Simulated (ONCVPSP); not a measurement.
Pseudopotential generation for Pd: ONCV, PBEsol, scalar-relativistic.

ONCVPSP 4.0.1 was run on this input:

```
# ATOM AND REFERENCE CONFIGURATION
# atsym  z   nc   nv     iexc    psfile
  Pd 46.00    6    3  -116133      upf
#
#   n    l    f
    1    0    2.00
    2    0    2.00
    2    1    6.00
    3    0    2.00
    3    1    6.00
    3    2   10.00
    4    0    2.00
    4    1    6.00
    4    2    7.00
#
# PSEUDOPOTENTIAL AND OPTIMIZATION
# lmax
    2
#
#   l,   rc,      ep,       ncon, nbas, qcut
    0    1.10    0.00    4    8    5.00
    1    1.15    0.00    3    7    7.40
    2    2.00    0.00    4    8    8.30
#
# LOCAL POTENTIAL
# lloc, lpopt,  rc(5),   dvloc0
    4    5    1.05    3.00
#
# VANDERBILT-KLEINMAN-BYLANDER PROJECTORs
# l, nproj, debl
    0    1    1.60
    1    3    1.40
    2    1    2.80
#
# MODEL CORE CHARGE
# icmod, fcfact, rcfact
    3    5.25    1.70
#
# LOG DERIVATIVE ANALYSIS
# epsh1, epsh2, depsh
   -6.00    5.00    0.04
#
# OUTPUT GRID
# rlmax, drl
    6.00    0.01
#
# TEST CONFIGURATIONS
# ncnf
    4
# nvcnf
#   n    l    f
    3
    4    0    2.00
    4    1    6.00
    4    2   10.00
#
    3
    4    0    2.00
    4    1    6.00
    4    2    9.00
#
    3
    4    0    2.00
    4    1    6.00
    4    2    8.00
#
    3
    4    0    1.00
    4    1    6.00
    4    2   10.00
#
```

Command:

```bash
oncvpsp.x < Pd.dat > Pd.out
```

Output (shortened: citation, most of the input echo, consistency checks and plot data are left out):

```
ONCVPSP  (Optimized Norm-Conservinng Vanderbilt PSeudopotential)
scalar-relativistic version 4.0.1

#   n    l    f        energy (Ha)
    1    0    2.00    -8.8911983E+02
    2    0    2.00    -1.3113698E+02
    2    1    6.00    -1.1775099E+02
    3    0    2.00    -2.4886640E+01
    3    1    6.00    -2.0487744E+01
    3    2   10.00    -1.3497014E+01
    4    0    2.00    -4.6292381E+00
    4    1    6.00    -3.3577156E+00
    4    2    7.00    -1.5295916E+00

Reference configufation results
  iterations    23
  all-electron total energy (Ha)   -5.04106968D+03

Begin loop to  construct optimized pseudo wave functions
and semi-local pseudopoentials for all angular momenta

Calculating optimized projector #   1

 for l=   0

    Fraction of norm inside rc  0.724567
    Optimizing pswf for qcut=   5.01 a_B^-1,  ecut=  12.57 Ha
    Residual kinetic energy error=  1.06D-01 Ha

    Energy error per electron        Cutoff
         Ha          eV             Ha
         0.01000     0.27211      112.54
         0.00100     0.02721      144.73
         0.00010     0.00272      191.82
         0.00001     0.00027      270.57

WARNING wellstate: negative energy specified for n= 5 l=  1
WARNING scattering state with energy  0.25000000
WARNING will be used for the first projector

   Wellstate for l =  1  n =  6
     eigenvalue =   0.2500
     asymptotic potential =   0.7500
     half-point radius =  2.6442

   Wellstate for l =  1  n =  7
     eigenvalue =   1.6500
     asymptotic potential =   2.1500
     half-point radius =  3.2430

Calculating optimized projector #   1

 for l=   1

    Fraction of norm inside rc  0.672723
    Optimizing pswf for qcut=   7.39 a_B^-1,  ecut=  27.34 Ha
    Residual kinetic energy error=  1.51D-03 Ha

    Energy error per electron        Cutoff
         Ha          eV             Ha
         0.01000     0.27211       13.26
         0.00100     0.02721       37.33
         0.00010     0.00272      129.99

Calculating optimized projector #   2

 for l=   1

    Fraction of norm inside rc  0.023254
    Optimizing pswf for qcut=   7.39 a_B^-1,  ecut=  27.34 Ha
    Residual kinetic energy error=  2.98D-04 Ha

    Energy error per electron        Cutoff
         Ha          eV             Ha
         0.01000     0.27211       10.48
         0.00100     0.02721       15.05
         0.00010     0.00272       34.80
         0.00001     0.00027       92.61

Calculating optimized projector #   3

 for l=   1

    Fraction of norm inside rc  0.019718
    Optimizing pswf for qcut=   7.39 a_B^-1,  ecut=  27.34 Ha
    Residual kinetic energy error=  4.74D-04 Ha

    Energy error per electron        Cutoff
         Ha          eV             Ha
         0.01000     0.27211       11.42
         0.00100     0.02721       21.08
         0.00010     0.00272       46.89
         0.00001     0.00027      123.55

Calculating optimized projector #   1

 for l=   2

    Fraction of norm inside rc  0.896202
    Optimizing pswf for qcut=   8.29 a_B^-1,  ecut=  34.36 Ha
    Residual kinetic energy error=  1.88D-07 Ha

    Energy error per electron        Cutoff
         Ha          eV             Ha
         0.01000     0.27211       19.19
         0.00100     0.02721       23.73
         0.00010     0.00272       27.35
         0.00001     0.00027       30.10

Construct Vanderbilt / Kleinmman-Bylander projectors

B matrix Hermiticity error, ll=   1
   1   2   -3.5717E-04
   1   3    4.8903E-04
   2   3    3.5796E-05

  Orthonormal projector coefficients  3.9705E+01  8.5656E+00  2.1365E+00

Model core correction analysis
  based on d2Exc/dn_idn_j

d2excae - all-electron derivatives

   -3.405920D-02   -3.083561D-02   -2.176451D-02
   -3.083578D-02   -2.911614D-02   -2.251751D-02
   -2.176474D-02   -2.251757D-02   -2.269585D-02

d2excps - pseudofunction derivatives with no core correction

   -4.232984D-02   -3.519284D-02   -2.299710D-02
   -3.519356D-02   -3.291585D-02   -2.419242D-02
   -2.299733D-02   -2.419252D-02   -2.425799D-02

rms 2nd derivative error    3.828352E-03

rmatch, rhocmatch    0.6399   20.9515

Teter function model core charge with specified parameters

d2excps - pseudofunction derivatives with core correction

   -2.530469D-02   -2.378545D-02   -1.782599D-02
   -2.378546D-02   -2.354029D-02   -1.956609D-02
   -1.782593D-02   -1.956599D-02   -2.173240D-02

rms 2nd derivative error    5.338752E-03

Pseudoatom total energy -125.895889

Diagnostic tests using Vanderbilt-Kleinman-Bylander pseudopotentials
  1 or more projectors used as specified by nproj input data

   l    rcore       rmatch      e in        delta e   norm test  slope test

   0   1.1028616   1.1363469  -4.6292381  -0.0000491   0.9999900   1.0000223

   1   1.1500240   1.1849412  -3.3577156   0.0001379   1.0001954   1.0003401
   1   1.1500240   1.1849412   0.2500000   0.0000197   1.0005680   1.0005680
   1   1.1500240   1.1849412   1.6500000   0.0000150   1.0006109   1.0006109

   2   2.0059453   2.0668502  -1.5295916  -0.0000022   0.9999948   1.0000060

 Testing for bound ghosts
   n   l    E NL Schr. Eq   E Basis Diag.   E Cutoff

   1   0       -4.629287       -4.628961    154.91

   2   1       -3.357578       -3.357434    228.71

   3   2       -1.529594       -1.529579     64.48

 Testing for highly-localized positive-energy ghosts
       l    <radius>/rc     E Basis Diag.   E Cutoff

       1        0.931498      212.843838    228.71  WARNING - GHOST(+)

Test configuration 0

   n   l     f        eae           eps        diff
   1   0  2.0000 -889.11982682
   2   0  2.0000 -131.13697587
   2   1  6.0000 -117.75098667
   3   0  2.0000  -24.88663968
   3   1  6.0000  -20.48774425
   3   2 10.0000  -13.49701406
   4   0  2.0000   -4.62923811   -4.62928719   -4.91D-05
   4   1  6.0000   -3.35771565   -3.35757775    1.38D-04
   4   2  7.0000   -1.52959161   -1.52959379   -2.18D-06

    Total energies and differences
      AE_ref= -5.04106968D+03  AE_tst= -5.04106968D+03  dif=  0.00D+00
      PS_ref= -1.25895889D+02  PS_tst= -1.25895889D+02  dif=  2.84D-14
      PSP excitation error= -2.84D-14

Test configuration 1

psatom: WARNING lschvkbb convergence error n,l,iter=   3   2  51
ea(ii),et,emin,emax -2.015372E-01 -1.813835E-01 -1.813835E-01 -1.813835E-01
run_config: WARNING for fully non-local PS atom, stg. 1
 WARNING no output for configuration 2

Test configuration 2

   n   l     f        eae           eps        diff
   1   0  2.0000 -888.00707260
   2   0  2.0000 -130.01410424
   2   1  6.0000 -116.62875534
   3   0  2.0000  -23.77212804
   3   1  6.0000  -19.37323492
   3   2 10.0000  -12.38100870
   4   0  2.0000   -3.54989003   -3.55008665   -1.97D-04
   4   1  6.0000   -2.29351927   -2.29265660    8.63D-04
   4   2  9.0000   -0.53720942   -0.53719817    1.12D-05

    Total energies and differences
      AE_ref= -5.04106968D+03  AE_tst= -5.04309701D+03  dif= -2.03D+00
      PS_ref= -1.25895889D+02  PS_tst= -1.27923825D+02  dif= -2.03D+00
      PSP excitation error=  6.05D-04

Test configuration 3

   n   l     f        eae           eps        diff
   1   0  2.0000 -888.52351616
   2   0  2.0000 -130.53469542
   2   1  6.0000 -117.14904247
   3   0  2.0000  -24.29043766
   3   1  6.0000  -19.89154434
   3   2 10.0000  -12.89981102
   4   0  2.0000   -4.05659057   -4.05695254   -3.62D-04
   4   1  6.0000   -2.79408141   -2.79373765    3.44D-04
   4   2  8.0000   -1.00399186   -1.00431760   -3.26D-04

    Total energies and differences
      AE_ref= -5.04106968D+03  AE_tst= -5.04233197D+03  dif= -1.26D+00
      PS_ref= -1.25895889D+02  PS_tst= -1.27158545D+02  dif= -1.26D+00
      PSP excitation error=  3.72D-04

Test configuration 4

   n   l     f        eae           eps        diff
   1   0  2.0000 -888.17772590
   2   0  2.0000 -130.14093545
   2   1  6.0000 -116.75837019
   3   0  2.0000  -23.89656440
   3   1  6.0000  -19.49745008
   3   2 10.0000  -12.50320166
   4   0  1.0000   -3.61529069   -3.63006607   -1.48D-02
   4   1  6.0000   -2.35072953   -2.35849219   -7.76D-03
   4   2 10.0000   -0.57175853   -0.57160247    1.56D-04

    Total energies and differences
      AE_ref= -5.04106968D+03  AE_tst= -5.04006994D+03  dif=  1.00D+00
      PS_ref= -1.25895889D+02  PS_tst= -1.24888131D+02  dif=  1.01D+00
      PSP excitation error= -8.02D-03
```

The run took about 4.1 s on one core of a shared server CPU.
